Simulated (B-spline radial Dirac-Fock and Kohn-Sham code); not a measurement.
# Diagram lines of Th⁺

System: Th⁺, configuration [Rn] 6d3 (an excited configuration).

Input file task.json (cfg lists n, l and occupation; rrms is the nuclear radius in fm):

```json
{"items": [{
  "Z": 90,
  "q": 1,
  "cfg": [[1, 0, 2], [2, 0, 2], [2, 1, 6], [3, 0, 2], [3, 1, 6], [3, 2, 10], [4, 0, 2], [4, 1, 6], [4, 2, 10], [4, 3, 14], [5, 0, 2], [5, 1, 6], [5, 2, 10], [6, 0, 2], [6, 1, 6], [6, 2, 3]],
  "A": 232,
  "rrms": 5.7848,
  "do": ["binding"]
}]}
```

Launch: `python xray_run.py task.json out`

Level of theory: relaxed Dirac-Fock hole states (ΔSCF) with Breit and QED corrections and a finite nucleus; a radial atomic solver. A line energy is the difference of two single-hole energies; the list is a selection of electric-dipole transitions between resolved j subshells. The model has no electron correlation.

```
        line  energy (eV)  wavelength (Å)
 Kβ2' (K-N3)     108668.7         0.11409
Kβ2'' (K-N2)     108464.9         0.11431
  Kβ1 (K-M3)     105588.8         0.11742
  Kβ3 (K-M2)     104804.7         0.11830
  Kα1 (K-L3)      93342.4         0.13283
  Kα2 (K-L2)      89949.8         0.13784
 Lγ4 (L1-O3)      20288.1         0.61112
 Lγ6 (L2-O4)      19598.2         0.63263
 Lγ3 (L1-N3)      19503.9         0.63569
 Lγ2 (L1-N2)      19300.1         0.64240
 Lγ1 (L2-N4)      18973.7         0.65345
 Lγ5 (L2-N1)      18356.4         0.67543
```

Values without a named source are computed, but for edge energies of neutral atoms, which are taken from tables.
